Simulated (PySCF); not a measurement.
Geometry (Å), X unknown:
```tsv
atom	x	y	z
X1	0.03	0.02	-2.25
N2	0.00	0.07	-0.29
C3	-0.02	0.09	0.86
C4	-0.05	0.11	2.31
H5	-0.62	0.99	2.66
H6	0.97	0.17	2.71
H7	-0.54	-0.80	2.69
O8	0.02	0.06	-4.19
H9	0.35	-0.78	-4.52
```

Total charge 0, multiplicity 1, PBE0-D3(BJ)/def2-SVP geometry.

GIAO shieldings of the other atoms, PBE0, x2c-TZVPall-2c with free s on X and pcSseg-1 elsewhere, two-component X2C with screened spin–orbit coupling, gas phase (PySCF).

```json
{"atoms": "O8", "spin-free (ppm)": "360.0", "with spin–orbit (ppm)": "354.8"}
{"atoms": "N2", "spin-free (ppm)": "42.7", "with spin–orbit (ppm)": "40.8"}
{"atoms": "C3", "spin-free (ppm)": "73.7", "with spin–orbit (ppm)": "71.3"}
{"atoms": "C4", "spin-free (ppm)": "182.4", "with spin–orbit (ppm)": "181.9"}
{"atoms": "H5/H6/H7", "spin-free (ppm)": "29.11", "with spin–orbit (ppm)": "29.47"}
{"atoms": "H9", "spin-free (ppm)": "31.45", "with spin–orbit (ppm)": "31.49"}
```

The difference holds spin–orbit coupling.

**Question.** What is X, and roughly what is its own shielding with spin–orbit coupling?

**Answer.** X is gold (Au); σ = 11743 ppm at X1. The compound is `CC#[N]->[Au][OH]`, C$_{2}$H$_{4}$AuNO.

Of two timed runs behind this (inputs of 9 atoms), the shorter needed 35 s of wall time and the longer 2.3 min, on one thread of Intel Xeon 6975P-C. The hosts were shared, so the times are rough.
